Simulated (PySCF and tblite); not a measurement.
Results of a calculation; reference values are marked as such.
C6H7FO2, numbered as in [CH3:1][C@@H:2]1[C:3](=[O:4])[CH2:5][C:6](=[O:7])[C@@H:8]1[F:9].

Free energies: PBE0-D3(BJ)/pcSseg-1 on GFN2-xTB structures plus GFN2-xTB thermal terms, symmetry and mirror images included. Conformers within 2.5 kcal/mol (GFN2-xTB free energy) were kept, 4 at most. GIAO shieldings: PBE0/pcSseg-1. Shifts are against TMS (¹H), TMS (¹³C), CFCl3 (¹⁹F) at the same level; of two unlike H on one atom, a is the less shielded. (PySCF 2.14, tblite 0.8.)

List the conformer-averaged shifts at 298.15 K.

¹H: 5.04 (H8, 1H), 3.42 (H5a, 1H), 2.88 (H5b, 1H), 2.68 (H2, 1H), 1.42 (H1, 3H) ppm. ¹³C: 214.1 (C3), 210.9 (C6), 98.1 (C8), 55.3 (C2), 49.3 (C5), 11.0 (C1) ppm. ¹⁹F: -228.5 (F9) ppm.

How do the conformers differ?

The 5-ring runs over atoms 2–3–5–6–8.
```json
{"conformer": "1", "shape": "5-ring between envelope and twist (ring torsions -8, 27, -36, 30, -14°)", "weight %": "67.6"}
{"conformer": "2", "shape": "5-ring envelope (ring torsions -5, -14, 28, -30, 22°)", "weight %": "32.4"}
```

```csv
signal,1,2,average
H1,1.50,1.27,1.42
H2,2.50,3.05,2.68
H5a,3.58,3.09,3.42
H5b,2.90,2.84,2.88
H8,4.81,5.51,5.04
C1,9.3,14.4,11.0
C2,55.9,53.9,55.3
C3,214.4,213.3,214.1
C5,49.9,48.0,49.3
C6,210.3,212.2,210.9
C8,98.0,98.3,98.1
F9,-224.2,-237.6,-228.5
```

Which signal moves most, for its nucleus, between 250 and 350 K through the change of populations alone?

H8: 5.02 ppm at 250 K, 5.04 ppm at 298.15 K, 5.05 ppm at 350 K.

Unscaled ¹⁹F shifts at such levels can be off by tens of ppm; differences between conformers or isomers are more reliable. Shifts are unscaled: against experiment ¹³C can be off by 15 ppm or more and ¹H by 0.8 ppm.


Conformer gaps in pcSseg-1 on xTB geometries can be 2 kcal/mol off for S=O, P=O and other polar bonds.

The calculation behind this (16 atoms in its input) needed 44 s of wall time on one thread of Arm Neoverse V2. The host was shared, so the time is rough.
